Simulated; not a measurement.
Basis sets compared for cis-FeF2(en)2 (C₄H₁₆F₂FeN₄). Charge 0, multiplicity 5. Geometry r2SCAN-D4/def2-SVP. The program on 2 threads of AMD EPYC 7R13 on a shared host and a share (18 GiB) of an NVIDIA H100 80GB HBM3; times are rough, and most runs start from earlier orbitals.

```xyz
27

C    -0.7109    2.6641    0.2593
C     0.1388    2.4544    1.5108
C     0.1008   -2.2490   -1.7796
C     1.4065   -2.1876   -0.9894
F    -2.3294    0.3161    0.6360
F     0.1625   -1.8243    1.5898
Fe   -0.5286   -0.3621    0.5398
N    -0.4875    1.5949   -0.7224
N    -0.2069    1.1761    2.1178
N    -1.0177   -2.0010   -0.8793
N     1.5934   -0.8754   -0.3569
H     0.2180    1.8472   -1.4135
H    -1.3651    1.3848   -1.1959
H    -0.5221    3.6750   -0.1492
H    -1.7697    2.5973    0.5522
H     1.2100    2.4300    1.2363
H    -0.0029    3.3260    2.1837
H    -1.1981    1.1472    2.3744
H     0.3621    0.9409    2.9290
H    -1.0468   -2.6971   -0.1289
H    -1.9216   -1.9730   -1.3480
H     0.0484   -3.2269   -2.3029
H     0.0989   -1.4641   -2.5587
H     1.3443   -2.9261   -0.1751
H     2.2477   -2.4707   -1.6495
H     2.2424   -0.2847   -0.8755
H     1.9334   -1.0119    0.5955
```

Single mean-field runs in def2-TZVP are fitted with def2-universal-jkfit. Another isomer (quintet) lies 0.40 eV lower at PBE0-D4/def2-TZVP; other spin states weren't run for this one.

Binding counts from free atoms (C triplet, F doublet, Fe quintet, N quartet, H doublet) in the same basis, without a counterpoise term.

```csv
level,functions,energy (Eh),HOMO (eV),LUMO (eV),binding per atom (eV),wall time
PBE-D4/def2-SVP,251,-1843.0977,-1.20,-0.59,3.97,3.7 s
PBE0-D4/def2-SVP,251,-1843.1734,-3.55,0.93,3.88,6 s
```

Q: Estimate the rows for PBE-D4/def2-TZVP (with forces), PBE0-D4/def2-TZVP.

A: 
```
                         level  functions  energy (Eh)  HOMO (eV)  LUMO (eV)  binding per atom (eV)  wall time
PBE-D4/def2-TZVP (with forces)        451   -1843.9528      -1.94      -1.25                   3.92        5 s
             PBE0-D4/def2-TZVP        451   -1844.0101      -4.07       0.38                   3.84      4.1 s
```
